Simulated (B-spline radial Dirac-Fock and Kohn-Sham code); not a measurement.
## Energy-loss ionisation edge N7 of Am

System: the Am atom, configuration [Rn] 5f7 7s2. Model: the first Born approximation with generalised oscillator strengths from a Dirac-Hartree-Slater potential (longitudinal and transverse terms; continuum final states only, so no white lines or fine structure). Program: a B-spline atomic structure program. The edge is taken at 446.0 eV (tabulated value).

Partial cross sections σ(β, Δ) in barn, integrated over a window Δ above the edge and up to the collection semi-angle β, for parallel illumination:

```tsv
E₀ (kV)	β (mrad)	Δ = 25 eV	Δ = 50 eV	Δ = 100 eV	Δ = 200 eV	Δ = 300 eV
60	5	49.3	125	807	3340	5110
60	10	107	275	1790	7750	12200
60	50	368	909	4630	19900	32900
80	100	406	997	4490	18500	30800
100	5	57.5	147	980	4190	6570
100	20	171	433	2640	11800	19300
100	100	352	865	3920	16200	27000
120	10	103	265	1750	7810	12600
120	20	165	416	2510	11200	18400
120	100	315	773	3530	14600	24400
200	10	98.7	254	1650	7470	12200
200	20	?	?	?	?	?
200	100	236	581	2710	11300	18900
300	10	97.9	251	1600	7260	12000
```

Problem. Give the row for 200 kV and 20 mrad.

Solution. 151 b for 25 eV, 378 b for 50 eV, 2180 b for 100 eV, 9690 b for 200 eV, 16100 b for 300 eV.

Values without a named source are computed, but for edge energies of neutral atoms, which are taken from tables.
